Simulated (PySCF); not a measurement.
Correlation energy of Zr (zirconium, neutral)

[Kr] 4d3 5s1, high-spin 5F determinant (an excited configuration). All numbers are calculated (PySCF 2.14, the spin-free X2C one-electron Hamiltonian (Gaussian nucleus), in x2c-TZVPPall). Frozen: [Kr]; 4 electrons correlated.

```
  level  correlation energy (mhartree)
   CCSD                         -35.21
    (T)                          -0.81
CCSD(T)                         -36.02
```

Diagnostics: T1 = 0.0100, D1 = 0.0188, largest double amplitude 0.026.

Is a single reference adequate?

Yes, within this model without spin-orbit coupling: T1 lies below 0.03 and no double amplitude reaches 0.07.
